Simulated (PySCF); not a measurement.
C4H6BF, SMILES C1CB(F)C=C1.

Geometry optimised at TPSSh-D3(BJ)/def2-SVP. This is a generated structure with no PubChem entry under its InChIKey; it may be hypothetical. One conformer was computed; it need not be the lowest.

Vertical ionisation energy (IE) and electron affinity (EA) in eV. Rows of orbital energies are one-electron estimates. Where ΔSCF, EOM or ADC give a negative EA the extra electron is unbound and the value depends on the basis.

```csv
level,IE,EA
"−ε(HOMO), −ε(LUMO), M06-2X/def2-TZVP (PySCF)",9.08,0.14
"−ε(HOMO), −ε(LUMO), PBE/def2-TZVP (PySCF)",6.79,2.01
```
